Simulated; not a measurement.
fac-FeCl3(THF)3 (C₁₂H₂₄Cl₃FeO₃) was relaxed with PBE-D4 (def2-SVP) in these states: charge -1 quintet, neutral doublet, neutral quartet, neutral sextet. The geometries follow in no particular order.

Single mean-field runs in def2-SVP are fitted with def2-universal-jkfit.

A:

```xyz
43

Fe    0.901    0.837   -1.090
Cl   -0.268    2.050   -2.611
O     1.461   -0.345    0.805
C     1.063    0.158    2.106
C     2.107   -0.376    3.081
C     3.372   -0.339    2.214
C     2.842   -0.815    0.867
H     0.027   -0.179    2.305
H     1.081    1.268    2.072
H     2.178    0.243    3.997
H     1.870   -1.417    3.388
H     3.741    0.703    2.119
H     4.196   -0.972    2.596
H     3.383   -0.409   -0.007
H     2.825   -1.926    0.792
Cl    2.321    2.377   -0.216
O    -0.497   -0.977   -1.311
C    -0.117   -2.249   -0.724
C    -0.809   -3.306   -1.578
C    -0.737   -2.661   -2.967
C    -1.030   -1.199   -2.651
H    -0.418   -2.241    0.342
H     0.987   -2.346   -0.787
H    -0.302   -4.289   -1.517
H    -1.865   -3.445   -1.261
H     0.289   -2.752   -3.379
H    -1.450   -3.090   -3.698
H    -0.548   -0.478   -3.337
H    -2.122   -0.986   -2.620
Cl    2.272   -0.408   -2.402
O    -0.807    1.471    0.312
C    -2.148    0.968    0.083
C    -3.077    2.024    0.671
C    -2.308    3.310    0.345
C    -0.867    2.896    0.621
H    -2.226   -0.033    0.551
H    -2.302    0.867   -1.013
H    -4.089    1.986    0.224
H    -3.181    1.895    1.769
H    -2.421    3.563   -0.729
H    -2.621    4.185    0.948
H    -0.116    3.416   -0.002
H    -0.590    3.022    1.692
```

B:

Cartesian coordinates in Å:
```
Fe 0.4811 1.4061 -0.2297
Cl 2.6523 1.6927 0.2272
O -1.3866 0.5727 -0.9510
C -1.3512 -0.5309 -1.9012
C -2.6833 -0.4588 -2.6353
C -2.8854 1.0576 -2.7347
C -2.4112 1.5370 -1.3688
H -1.1703 -1.4609 -1.3312
H -0.5040 -0.3615 -2.5983
H -2.6433 -0.9671 -3.6187
H -3.4932 -0.9285 -2.0377
H -2.2291 1.4796 -3.5230
H -3.9298 1.3576 -2.9480
H -1.9555 2.5435 -1.3665
H -3.2168 1.5094 -0.6032
Cl 0.7890 2.0779 -2.3164
O 0.1748 0.5151 1.6134
C -1.1919 0.1351 1.9445
C -1.2228 0.0804 3.4660
C -0.2829 1.2380 3.8256
C 0.8302 1.0848 2.7974
H -1.4081 -0.8230 1.4337
H -1.8692 0.9231 1.5553
H -2.2491 0.2021 3.8641
H -0.8215 -0.8863 3.8377
H -0.7952 2.2091 3.6690
H 0.0954 1.1988 4.8654
H 1.3111 2.0318 2.4931
H 1.6139 0.3638 3.1150
Cl -0.5682 3.2422 0.6763
O 1.2400 -0.8733 -0.6858
C 1.7735 -1.6165 0.4349
C 2.8079 -2.5667 -0.1612
C 3.3825 -1.7033 -1.2911
C 2.1300 -1.0175 -1.8278
H 0.9322 -2.1225 0.9508
H 2.2527 -0.9006 1.1368
H 3.5641 -2.8865 0.5827
H 2.3221 -3.4781 -0.5705
H 4.0733 -0.9409 -0.8769
H 3.9191 -2.2818 -2.0682
H 2.3112 -0.0110 -2.2519
H 1.6120 -1.6425 -2.5921
```

C:

Cartesian coordinates in Å:
```
Fe -1.3596 -0.7522 -0.4535
Cl -3.1577 0.7589 -0.4282
O 0.9970 -1.4554 -0.3515
C 1.8536 -0.9285 -1.3864
C 2.7606 -2.0869 -1.8109
C 1.8340 -3.2886 -1.5806
C 1.1514 -2.8890 -0.2767
H 2.3953 -0.0459 -0.9861
H 1.2095 -0.6079 -2.2312
H 3.1057 -1.9850 -2.8605
H 3.6606 -2.1567 -1.1599
H 1.0665 -3.3306 -2.3812
H 2.3633 -4.2614 -1.5164
H 0.1435 -3.3219 -0.1145
H 1.7889 -3.1390 0.6084
Cl -1.1914 -1.6611 -2.6189
O -0.5067 0.3100 1.7209
C 0.4313 -0.5011 2.4543
C 0.0334 -0.3758 3.9272
C -1.4886 -0.2212 3.8050
C -1.5977 0.6894 2.5851
H 1.4603 -0.1500 2.2272
H 0.3184 -1.5522 2.1142
H 0.3450 -1.2586 4.5232
H 0.4838 0.5294 4.3932
H -1.9454 -1.2010 3.5536
H -1.9746 0.1992 4.7093
H -2.5373 0.5830 2.0058
H -1.4779 1.7655 2.8699
Cl -1.9226 -2.4874 1.0564
O -0.1336 1.3417 -1.3145
C -0.2361 2.4876 -0.4489
C -0.4927 3.6856 -1.3675
C -1.3005 3.0249 -2.4936
C -0.5701 1.6927 -2.6425
H 0.6941 2.5650 0.1536
H -1.0975 2.3299 0.2336
H -1.0362 4.5036 -0.8508
H 0.4605 4.1035 -1.7623
H -2.3341 2.8223 -2.1441
H -1.3311 3.6146 -3.4327
H -1.1917 0.8562 -3.0219
H 0.3262 1.7946 -3.3056
```

D:

```xyz
43

Fe   -0.6213    1.0488   -0.5906
Cl    0.5315    2.7452   -1.4586
O    -1.5114   -0.7279    0.1370
C    -1.1921   -1.9579   -0.5769
C    -2.3456   -2.9036   -0.2709
C    -3.5268   -1.9270   -0.2440
C    -2.9373   -0.7303    0.4885
H    -0.1983   -2.3015   -0.2309
H    -1.1472   -1.7227   -1.6603
H    -2.4427   -3.6986   -1.0362
H    -2.2123   -3.3920    0.7179
H    -3.7993   -1.6280   -1.2766
H    -4.4279   -2.3278    0.2596
H    -3.3575    0.2492    0.1969
H    -3.0013   -0.8371    1.5936
Cl   -1.9370    0.7682   -2.3645
O     0.5206    1.0717    1.1879
C    -0.0401    0.3681    2.3346
C     0.6207    1.0045    3.5500
C     0.7164    2.4668    3.1005
C     1.1301    2.3278    1.6428
H     0.1630   -0.7118    2.2013
H    -1.1360    0.5420    2.3401
H     0.0211    0.8597    4.4701
H     1.6308    0.5773    3.7265
H    -0.2804    2.9497    3.1556
H     1.4363    3.0697    3.6874
H     0.7747    3.1347    0.9767
H     2.2305    2.2192    1.5240
Cl   -2.0580    2.3302    0.5271
O     0.8907   -0.1793   -1.4160
C     2.2155   -0.0707   -0.8182
C     3.1751   -0.5573   -1.8952
C     2.4991   -0.0114   -3.1580
C     1.0267   -0.2751   -2.8755
H     2.2149   -0.6654    0.1153
H     2.3962    0.9976   -0.5783
H     4.2023   -0.1736   -1.7384
H     3.2216   -1.6670   -1.9183
H     2.6683    1.0815   -3.2400
H     2.8417   -0.4946   -4.0936
H     0.3279    0.4519   -3.3273
H     0.7170   -1.3030   -3.1651
```

Judge from the bond lengths which geometry belongs to which state (an estimate).

A is the neutral sextet (Fe1–O17 2.301 Å, Fe1–O31 2.299 Å, Fe1–O3 2.303 Å); B is the neutral quartet (Fe1–O17 2.070 Å, Fe1–O31 2.445 Å, Fe1–O3 2.169 Å); C is the charge -1 quintet (Fe1–O17 2.566 Å, Fe1–O31 2.575 Å, Fe1–O3 2.461 Å); D is the neutral doublet (Fe1–O17 2.114 Å, Fe1–O31 2.116 Å, Fe1–O3 2.116 Å).

At PBE-D4/def2-SVP the highest occupied level of the relaxed charge -1 quintet lies above zero (up to 1.18 eV). By energy differences its removal costs 2.49 eV (each at its own geometry, to the charge 0 sextet, at PBE0-D4/def2-TZVP). At PBE-D4/def2-SVP the charge 0 doublet is spin-contaminated (final ⟨S²⟩ up to 0.95, 0.75 for a pure state). At PBE0-D4/def2-TZVP a sextet lies 1.05 eV below the neutral quartet. At PBE0-D4/def2-TZVP a sextet lies 1.58 eV below the neutral doublet. The name describes the sextet; other states may take another shape.

Cost: 4 timed runs behind this (PBE-D4/def2-SVP relaxation; inputs of 43 atoms) took 67 to 90 s of wall time each, on one NVIDIA H100 GPU, with 2 threads of AMD EPYC 7R13. Launch command: `dft run in.yaml --threads 2 --pin off --events-out ev --progress --plain --max-ram 32768MiB --backend cuda --devices 0, --max-vram 18GiB`. The hosts and some GPUs were shared, and the program was a development build.
